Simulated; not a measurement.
Relaxation of TiCp(OEt)3 (C₁₁H₂₀O₃Ti) with RKS PBE-D4/def2-SVP.

```sh
$ dft run in.yaml --threads 2 --pin off --events-out ev --progress --plain --max-ram 32768MiB --backend cuda --devices 0, --max-vram 18GiB
```

```yaml
crystal:
  periodic: [false, false, false]
  atoms:
    - {symbol: Ti, position_ang: [0.024420, 0.070820, 0.567280]}
    - {symbol: C, position_ang: [0.508620, 0.170940, 2.870920]}
    - {symbol: C, position_ang: [0.354100, -1.190610, 2.524260]}
    - {symbol: C, position_ang: [-0.986320, -1.391240, 2.142330]}
    - {symbol: C, position_ang: [-1.655360, -0.152570, 2.227520]}
    - {symbol: C, position_ang: [-0.733390, 0.807730, 2.694950]}
    - {symbol: H, position_ang: [1.396690, 0.616430, 3.303360]}
    - {symbol: H, position_ang: [1.102530, -1.962900, 2.656770]}
    - {symbol: H, position_ang: [-1.452680, -2.344480, 1.922080]}
    - {symbol: H, position_ang: [-2.720790, 0.000310, 2.098860]}
    - {symbol: H, position_ang: [-0.964840, 1.831560, 2.963830]}
    - {symbol: O, position_ang: [1.743540, -0.007440, 0.277060]}
    - {symbol: C, position_ang: [2.508420, 0.813320, -0.535420]}
    - {symbol: C, position_ang: [2.048780, 0.757920, -1.997180]}
    - {symbol: H, position_ang: [2.432270, 1.857520, -0.174480]}
    - {symbol: H, position_ang: [3.565310, 0.496780, -0.467580]}
    - {symbol: H, position_ang: [2.598930, 1.480650, -2.596460]}
    - {symbol: H, position_ang: [2.214980, -0.240240, -2.401800]}
    - {symbol: H, position_ang: [0.979930, 0.987900, -2.026970]}
    - {symbol: O, position_ang: [-0.283100, 1.691810, 0.062990]}
    - {symbol: C, position_ang: [-1.291070, 2.470500, -0.468120]}
    - {symbol: C, position_ang: [-2.316000, 1.639430, -1.246720]}
    - {symbol: H, position_ang: [-1.806050, 3.006940, 0.352960]}
    - {symbol: H, position_ang: [-0.848720, 3.230340, -1.139390]}
    - {symbol: H, position_ang: [-3.117140, 2.275570, -1.617440]}
    - {symbol: H, position_ang: [-1.827310, 1.146690, -2.088140]}
    - {symbol: H, position_ang: [-2.729470, 0.870260, -0.590000]}
    - {symbol: O, position_ang: [-0.728880, -0.920700, -0.632100]}
    - {symbol: C, position_ang: [-0.366320, -1.941940, -1.491110]}
    - {symbol: C, position_ang: [0.705490, -2.846640, -0.871910]}
    - {symbol: H, position_ang: [-1.264250, -2.540460, -1.733000]}
    - {symbol: H, position_ang: [0.018460, -1.514600, -2.437530]}
    - {symbol: H, position_ang: [1.063620, -3.569330, -1.602330]}
    - {symbol: H, position_ang: [1.534370, -2.219940, -0.531280]}
    - {symbol: H, position_ang: [0.291230, -3.380310, -0.016230]}
basis:
  gaussian: {orbitals: def2-SVP}
hamiltonian: {xc: pbe, dispersion: d4}
scf: {lower_state_search: "off"}
output: {orbitals: {seedname: orbitals}}
relax: {f_tol: 0.03, max_steps: 70}
```

It took 2.3 min on 2 threads of AMD EPYC 7R13 on a shared host and a share (18 GiB) of an NVIDIA H100 80GB HBM3.

Positions (Å) and forces (eV/Å) at steps 1, 2, 3, 4, 5, 6, 7, 8 of 30:

```xyz
35
step=1 energy=-40950.5958 eV
Ti    0.024    0.071    0.567   -0.468   -0.380    2.476
C     0.509    0.171    2.871    0.114    0.077    0.684
C     0.354   -1.191    2.524   -0.023   -0.394    0.599
C    -0.986   -1.391    2.142   -0.195   -0.390    0.437
C    -1.655   -0.153    2.228   -0.476   -0.089    0.454
C    -0.733    0.808    2.695   -0.110    0.178    0.571
H     1.397    0.616    3.303    0.472    0.258   -0.076
H     1.103   -1.963    2.657    0.415   -0.299   -0.223
H    -1.453   -2.344    1.922   -0.126   -0.372   -0.382
H    -2.721    0.000    2.099   -0.426    0.133   -0.333
H    -0.965    1.832    2.964   -0.041    0.542   -0.139
O     1.744   -0.007    0.277    1.859   -0.600   -0.031
C     2.508    0.813   -0.535    0.263    0.260   -0.753
C     2.049    0.758   -1.997    0.174    0.005    0.807
H     2.432    1.858   -0.174    0.074    0.256    0.095
H     3.565    0.497   -0.468    0.349    0.028    0.064
H     2.599    1.481   -2.596    0.305    0.438   -0.446
H     2.215   -0.240   -2.402    0.051   -0.558   -0.320
H     0.980    0.988   -2.027   -0.412    0.140   -0.197
O    -0.283    1.692    0.063   -0.117    1.928   -0.692
C    -1.291    2.470   -0.468   -0.702    0.108   -0.367
C    -2.316    1.639   -1.247    0.559    0.421    0.417
H    -1.806    3.007    0.353   -0.109    0.264    0.208
H    -0.849    3.230   -1.139    0.122    0.285   -0.102
H    -3.117    2.276   -1.617   -0.524    0.383   -0.248
H    -1.827    1.147   -2.088    0.149   -0.318   -0.458
H    -2.729    0.870   -0.590   -0.289   -0.377    0.192
O    -0.729   -0.921   -0.632   -0.941   -0.940   -1.517
C    -0.366   -1.942   -1.491    0.246   -0.722   -0.116
C     0.705   -2.847   -0.872   -0.513    0.505   -0.310
H    -1.264   -2.540   -1.733   -0.243   -0.173   -0.205
H     0.018   -1.515   -2.438    0.030    0.102   -0.294
H     1.064   -3.569   -1.602    0.253   -0.490   -0.426
H     1.534   -2.220   -0.531    0.433    0.121    0.134
H     0.291   -3.380   -0.016   -0.152   -0.333    0.496
35
step=2 energy=-40951.2507 eV
Ti    0.025    0.076    0.621   -0.214   -0.152    1.167
C     0.491    0.161    3.013    0.648    0.292    0.112
C     0.338   -1.211    2.667    0.587   -0.457   -0.101
C    -1.005   -1.417    2.271   -0.297   -0.619   -0.374
C    -1.684   -0.173    2.361   -0.680    0.147   -0.268
C    -0.759    0.798    2.829   -0.135    0.719   -0.030
H     1.440    0.657    3.291   -0.294   -0.172    0.002
H     1.151   -1.963    2.633   -0.265    0.216    0.088
H    -1.431   -2.357    1.864    0.147    0.338    0.250
H    -2.732    0.017    2.055    0.318   -0.073    0.171
H    -0.956    1.884    2.934    0.037   -0.362    0.061
O     1.788    0.042    0.279    0.495   -0.206   -0.046
C     2.562    0.859   -0.557    0.207    0.132   -0.354
C     2.164    0.765   -2.037   -0.066   -0.018    0.437
H     2.471    1.917   -0.222   -0.010    0.074    0.022
H     3.632    0.571   -0.442    0.057    0.006    0.041
H     2.759    1.465   -2.648    0.109    0.098   -0.085
H     2.324   -0.258   -2.421   -0.001   -0.157   -0.089
H     1.093    1.023   -2.146   -0.052    0.013   -0.072
O    -0.361    1.720    0.066   -0.254    0.441   -0.297
C    -1.381    2.514   -0.457   -0.257    0.165   -0.173
C    -2.421    1.733   -1.269    0.311    0.071    0.261
H    -1.886    3.057    0.376   -0.047    0.046    0.076
H    -0.925    3.297   -1.105    0.055    0.074   -0.014
H    -3.204    2.413   -1.644   -0.124    0.103   -0.054
H    -1.944    1.229   -2.127    0.043   -0.082   -0.140
H    -2.889    0.952   -0.642   -0.104   -0.080    0.030
O    -0.690   -0.981   -0.623   -0.114   -0.417   -0.426
C    -0.345   -2.017   -1.497    0.047   -0.308   -0.106
C     0.703   -2.975   -0.915   -0.195    0.364   -0.056
H    -1.264   -2.587   -1.763   -0.076   -0.021   -0.030
H     0.040   -1.584   -2.449    0.032    0.064   -0.070
H     1.010   -3.722   -1.668    0.030   -0.108   -0.096
H     1.591   -2.399   -0.592    0.089   -0.013    0.009
H     0.295   -3.506   -0.038   -0.028   -0.115    0.154
35
step=3 energy=-40951.3353 eV
Ti    0.024    0.086    0.622   -0.069    0.026    0.214
C     0.509    0.171    3.012    0.152    0.074    0.053
C     0.358   -1.205    2.659    0.134   -0.121    0.017
C    -0.993   -1.413    2.267   -0.094   -0.162   -0.067
C    -1.678   -0.167    2.363   -0.183    0.023   -0.031
C    -0.749    0.809    2.832   -0.039    0.193    0.058
H     1.442    0.655    3.340   -0.131   -0.071   -0.077
H     1.157   -1.965    2.670   -0.112    0.119   -0.026
H    -1.432   -2.363    1.921    0.093    0.171    0.030
H    -2.737    0.011    2.112    0.182   -0.021    0.021
H    -0.962    1.878    2.998    0.045   -0.178   -0.057
O     1.810    0.062    0.281    0.067   -0.053    0.022
C     2.599    0.872   -0.556    0.022    0.040   -0.151
C     2.220    0.745   -2.036    0.003    0.018    0.117
H     2.497    1.939   -0.242    0.000   -0.004   -0.005
H     3.670    0.593   -0.414   -0.026    0.007    0.013
H     2.843    1.422   -2.656    0.001   -0.028    0.001
H     2.367   -0.293   -2.399   -0.009    0.015    0.007
H     1.155    1.023   -2.180    0.050   -0.018    0.000
O    -0.414    1.738    0.048   -0.125   -0.066   -0.122
C    -1.440    2.543   -0.459   -0.038    0.060   -0.015
C    -2.471    1.767   -1.279    0.086    0.025    0.068
H    -1.946    3.072    0.387   -0.011   -0.012    0.005
H    -0.982    3.341   -1.091    0.001   -0.004    0.020
H    -3.254    2.456   -1.656   -0.014   -0.013   -0.012
H    -1.993    1.266   -2.145   -0.002    0.009    0.004
H    -2.955    0.980   -0.666   -0.004    0.025   -0.010
O    -0.670   -1.005   -0.640    0.091   -0.073   -0.064
C    -0.340   -2.045   -1.521   -0.013   -0.070    0.023
C     0.698   -3.008   -0.939   -0.044    0.097   -0.039
H    -1.269   -2.604   -1.787    0.003    0.010    0.003
H     0.048   -1.610   -2.474    0.010    0.010    0.003
H     0.979   -3.776   -1.690   -0.003   -0.004    0.025
H     1.611   -2.450   -0.641   -0.034   -0.032   -0.016
H     0.300   -3.526   -0.042    0.012    0.006   -0.011
35
step=4 energy=-40951.3364 eV
Ti    0.047    0.094    0.619   -0.058   -0.029    0.145
C     0.525    0.169    3.009    0.084    0.001   -0.047
C     0.365   -1.203    2.648    0.083    0.026    0.036
C    -0.987   -1.400    2.255   -0.028    0.019   -0.031
C    -1.658   -0.148    2.355   -0.122    0.003   -0.113
C    -0.722    0.823    2.818    0.027   -0.017    0.069
H     1.464    0.641    3.322    0.006    0.012   -0.005
H     1.155   -1.963    2.649    0.021   -0.012    0.004
H    -1.424   -2.343    1.902   -0.012    0.022   -0.019
H    -2.706    0.045    2.094   -0.028   -0.008   -0.010
H    -0.926    1.889    2.970    0.007    0.018    0.008
O     1.845    0.182    0.353    0.025   -0.063    0.029
C     2.606    0.959   -0.542    0.013   -0.031    0.151
C     2.223    0.740   -1.998   -0.012   -0.020   -0.122
H     2.472    2.037   -0.291    0.025    0.072    0.013
H     3.680    0.717   -0.372    0.045    0.015   -0.060
H     2.860    1.350   -2.668    0.018    0.056   -0.019
H     2.342   -0.321   -2.299   -0.007   -0.039    0.047
H     1.166    1.034   -2.154   -0.006   -0.028   -0.046
O    -0.488    1.690   -0.013    0.178    0.068    0.189
C    -1.489    2.564   -0.435    0.086    0.030    0.030
C    -2.491    1.809   -1.293   -0.183    0.134   -0.061
H    -1.990    3.035    0.447   -0.045   -0.080    0.041
H    -1.013    3.411   -0.983   -0.037   -0.040   -0.132
H    -3.293    2.465   -1.689   -0.010    0.051    0.037
H    -1.980    1.330   -2.151    0.008   -0.038   -0.001
H    -2.954    1.013   -0.678   -0.069   -0.073   -0.092
O    -0.526   -1.042   -0.654   -0.118    0.060   -0.047
C    -0.315   -2.099   -1.540   -0.005    0.050   -0.020
C     0.663   -3.113   -0.961    0.012   -0.130   -0.013
H    -1.293   -2.574   -1.793   -0.005   -0.050    0.045
H     0.088   -1.695   -2.501    0.024    0.010   -0.019
H     0.924   -3.900   -1.697   -0.006    0.004   -0.040
H     1.588   -2.583   -0.662    0.079   -0.046    0.034
H     0.241   -3.615   -0.066    0.012    0.051    0.016
35
step=5 energy=-40951.3364 eV rejected
Ti    0.092    0.074    0.605   -0.264    0.174    0.237
C     0.512    0.195    2.978   -0.011    0.028    0.104
C     0.338   -1.181    2.639    0.021   -0.068   -0.086
C    -1.006   -1.360    2.204    0.021   -0.072    0.044
C    -1.663   -0.099    2.266   -0.001    0.001    0.114
C    -0.725    0.858    2.759    0.007   -0.008    0.009
H     1.450    0.660    3.302   -0.010    0.007    0.009
H     1.119   -1.951    2.670   -0.007   -0.014    0.003
H    -1.445   -2.293    1.833   -0.004   -0.016    0.012
H    -2.696    0.111    1.960    0.013   -0.015    0.006
H    -0.910    1.933    2.865    0.010    0.015    0.051
O     1.893    0.204    0.347   -0.045   -0.034   -0.043
C     2.648    0.978   -0.554    0.027   -0.017    0.053
C     2.296    0.709   -2.015    0.037   -0.024   -0.025
H     2.497    2.062   -0.329   -0.004    0.014   -0.005
H     3.728    0.761   -0.374    0.018    0.017   -0.027
H     2.938    1.312   -2.690   -0.005   -0.015    0.006
H     2.438   -0.363   -2.267    0.014    0.021    0.010
H     1.239    0.973   -2.216   -0.037    0.002    0.008
O    -0.530    1.673    0.060    0.058    0.067   -0.483
C    -1.558    2.543   -0.318    0.033   -0.031    0.106
C    -2.575    1.876   -1.243   -0.002   -0.116   -0.009
H    -2.067    2.934    0.602    0.002   -0.006   -0.088
H    -1.105    3.429   -0.831   -0.030   -0.071    0.069
H    -3.353    2.597   -1.573    0.045    0.000    0.044
H    -2.072    1.469   -2.147   -0.032    0.035    0.084
H    -3.082    1.027   -0.731    0.075    0.090   -0.051
O    -0.487   -1.085   -0.646    0.072    0.067   -0.168
C    -0.282   -2.151   -1.524   -0.050    0.003   -0.010
C     0.692   -3.181   -0.959    0.062   -0.025    0.040
H    -1.265   -2.633   -1.752    0.064    0.007    0.005
H     0.108   -1.756   -2.495   -0.012   -0.017    0.013
H     0.878   -3.998   -1.687   -0.026    0.021    0.038
H     1.665   -2.700   -0.716   -0.069   -0.016   -0.023
H     0.290   -3.627   -0.024    0.033   -0.004   -0.045
35
step=6 energy=-40951.3651 eV
Ti    0.048    0.094    0.627   -0.007   -0.002   -0.061
C     0.529    0.174    3.008   -0.014   -0.036    0.011
C     0.366   -1.198    2.645   -0.017    0.021    0.004
C    -0.988   -1.390    2.245    0.031    0.003   -0.017
C    -1.660   -0.138    2.346    0.017    0.012    0.013
C    -0.722    0.825    2.827    0.006    0.007   -0.043
H     1.467    0.646    3.319    0.005    0.006    0.008
H     1.155   -1.960    2.643    0.007   -0.008   -0.005
H    -1.425   -2.325    1.876   -0.007   -0.009    0.001
H    -2.704    0.059    2.075   -0.015   -0.003    0.007
H    -0.920    1.894    2.976   -0.001    0.018    0.016
O     1.849    0.169    0.350    0.025    0.012    0.019
C     2.615    0.951   -0.537   -0.028   -0.009    0.009
C     2.252    0.717   -2.002   -0.007   -0.013   -0.036
H     2.478    2.032   -0.292   -0.004   -0.005    0.002
H     3.693    0.718   -0.370   -0.002   -0.002    0.007
H     2.890    1.336   -2.667   -0.005   -0.012    0.011
H     2.394   -0.348   -2.281    0.006    0.018    0.010
H     1.192    0.986   -2.185    0.021   -0.013    0.008
O    -0.491    1.695    0.003   -0.012   -0.001   -0.020
C    -1.511    2.554   -0.416   -0.011    0.018    0.074
C    -2.537    1.841   -1.291   -0.038   -0.042   -0.035
H    -2.014    3.002    0.478    0.011   -0.004   -0.024
H    -1.053    3.404   -0.976   -0.013   -0.015    0.014
H    -3.321    2.545   -1.643    0.049   -0.032    0.030
H    -2.043    1.390   -2.177   -0.024    0.021    0.014
H    -3.027    1.017   -0.730    0.015    0.051   -0.030
O    -0.535   -1.040   -0.650    0.019    0.004   -0.035
C    -0.300   -2.101   -1.531   -0.045    0.007    0.027
C     0.683   -3.120   -0.962    0.053   -0.016    0.016
H    -1.271   -2.597   -1.774    0.020    0.006    0.002
H     0.096   -1.695   -2.495   -0.004    0.002    0.011
H     0.898   -3.922   -1.700   -0.016    0.029    0.027
H     1.638   -2.620   -0.696   -0.031   -0.025   -0.011
H     0.277   -3.593   -0.044    0.016    0.014   -0.020
35
step=7 energy=-40951.3706 eV
Ti    0.055    0.098    0.614   -0.044    0.008    0.028
C     0.530    0.176    2.997   -0.004   -0.015   -0.005
C     0.364   -1.194    2.629   -0.004    0.009    0.004
C    -0.989   -1.379    2.224    0.003   -0.002    0.009
C    -1.657   -0.125    2.328    0.018    0.010   -0.007
C    -0.715    0.835    2.809   -0.008   -0.025    0.028
H     1.469    0.644    3.315    0.006    0.006   -0.004
H     1.151   -1.958    2.627    0.004   -0.005   -0.001
H    -1.429   -2.312    1.853   -0.006   -0.007    0.000
H    -2.702    0.075    2.060   -0.005    0.000   -0.007
H    -0.909    1.904    2.963    0.001    0.010    0.007
O     1.861    0.196    0.364    0.003    0.014   -0.020
C     2.622    0.966   -0.537   -0.014    0.011    0.005
C     2.282    0.684   -2.000    0.007   -0.029    0.001
H     2.465    2.051   -0.322    0.000   -0.025   -0.014
H     3.703    0.755   -0.350   -0.013    0.005   -0.004
H     2.919    1.292   -2.675   -0.006   -0.011    0.013
H     2.444   -0.387   -2.244    0.000    0.035    0.007
H     1.221    0.931   -2.205    0.014   -0.009    0.007
O    -0.518    1.691    0.002   -0.001    0.011   -0.095
C    -1.546    2.558   -0.380    0.015   -0.003    0.032
C    -2.568    1.873   -1.284   -0.017   -0.035   -0.005
H    -2.049    2.970    0.531    0.007   -0.020   -0.035
H    -1.096    3.431   -0.912   -0.009   -0.023    0.033
H    -3.352    2.590   -1.607    0.020   -0.018    0.015
H    -2.076    1.459   -2.188   -0.013    0.029    0.036
H    -3.060    1.029   -0.756    0.022    0.041   -0.017
O    -0.505   -1.048   -0.662    0.029    0.037   -0.051
C    -0.287   -2.119   -1.532   -0.018    0.001    0.022
C     0.692   -3.142   -0.961    0.036   -0.013    0.011
H    -1.264   -2.610   -1.763    0.020    0.002    0.005
H     0.106   -1.727   -2.503   -0.008   -0.005    0.007
H     0.881   -3.960   -1.688   -0.011    0.022    0.023
H     1.660   -2.655   -0.719   -0.034   -0.011   -0.011
H     0.294   -3.594   -0.028    0.010    0.007   -0.016
35
step=8 energy=-40951.3760 eV
Ti    0.061    0.107    0.598   -0.038    0.007    0.055
C     0.533    0.173    2.981   -0.027   -0.002    0.039
C     0.358   -1.193    2.606   -0.004   -0.010   -0.026
C    -0.995   -1.366    2.195    0.010   -0.002   -0.010
C    -1.653   -0.107    2.300    0.009   -0.001    0.057
C    -0.708    0.841    2.799    0.008   -0.017   -0.024
H     1.475    0.634    3.299    0.002    0.003    0.005
H     1.140   -1.962    2.601    0.004   -0.008    0.000
H    -1.441   -2.295    1.820   -0.006   -0.009   -0.009
H    -2.695    0.102    2.028   -0.007    0.000    0.000
H    -0.896    1.909    2.965    0.003    0.013   -0.010
O     1.873    0.246    0.387   -0.033    0.032   -0.053
C     2.624    0.994   -0.541   -0.004    0.038   -0.031
C     2.325    0.621   -1.997    0.018   -0.071    0.070
H     2.425    2.087   -0.387    0.017   -0.121   -0.037
H     3.708    0.830   -0.320   -0.069    0.026   -0.042
H     2.958    1.213   -2.692   -0.004   -0.014    0.019
H     2.527   -0.459   -2.179   -0.025    0.134    0.024
H     1.260    0.822   -2.241    0.055   -0.023    0.027
O    -0.553    1.684   -0.014   -0.022    0.074   -0.133
C    -1.590    2.567   -0.333    0.028   -0.006    0.049
C    -2.614    1.928   -1.272    0.026   -0.031   -0.015
H    -2.092    2.919    0.608    0.039   -0.048   -0.103
H    -1.153    3.479   -0.814   -0.025   -0.100    0.064
H    -3.404    2.659   -1.546    0.010   -0.024    0.012
H    -2.123    1.576   -2.206   -0.038    0.041    0.108
H    -3.096    1.049   -0.792    0.041    0.064   -0.034
O    -0.450   -1.051   -0.686    0.030    0.059   -0.056
C    -0.261   -2.142   -1.535   -0.003   -0.010    0.022
C     0.708   -3.170   -0.956    0.032   -0.029    0.009
H    -1.249   -2.622   -1.746    0.021    0.008    0.010
H     0.126   -1.776   -2.518   -0.015   -0.009    0.016
H     0.862   -4.013   -1.663   -0.008    0.039    0.035
H     1.692   -2.699   -0.749   -0.043   -0.017   -0.006
H     0.320   -3.586   -0.002    0.017    0.013   -0.034
```
